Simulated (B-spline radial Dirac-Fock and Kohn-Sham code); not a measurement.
## Magnetic form factor of the 5d shell of Mt³⁴⁺

System: Mt³⁴⁺, configuration [Xe] 4f14 5d7 (predicted ground configuration).

Model: Dirac-Fock densities. Program: an atomic code on a B-spline grid. ⟨j_K⟩ is the integral of the 5d radial density with the spherical Bessel function j_K(4πsr), s = sin θ/λ.

```
s (Å⁻¹)     ⟨j0⟩    ⟨j2⟩    ⟨j4⟩
      0   1.0000  0.0000  0.0000
   0.05   0.9936  0.0026  0.0000
    0.1   0.9744  0.0102  0.0000
   0.15   0.9432  0.0225  0.0002
    0.2   0.9010  0.0389  0.0005
   0.25   0.8489  0.0587  0.0013
    0.3   0.7886  0.0810  0.0026
   0.35   0.7220  0.1049  0.0046
    0.4   0.6508  0.1293  0.0074
   0.45   0.5770  0.1532  0.0113
    0.5   0.5025  0.1758  0.0162
    0.6   0.3583  0.2133  0.0295
    0.7   0.2302  0.2368  0.0467
    0.8   0.1262  0.2440  0.0665
    0.9   0.0501  0.2350  0.0871
      1   0.0015  0.2125  0.1061
    1.1  -0.0227  0.1803  0.1215
    1.2  -0.0279  0.1431  0.1317
    1.4  -0.0043  0.0702  0.1337
    1.6   0.0312  0.0178  0.1137
```

Radial moments of the shell: ⟨r²⟩ = 0.3507, ⟨r⁴⟩ = 0.1706, ⟨r⁶⟩ = 0.1049 in powers of bohr.

Values without a named source are computed, but for edge energies of neutral atoms, which are taken from tables.
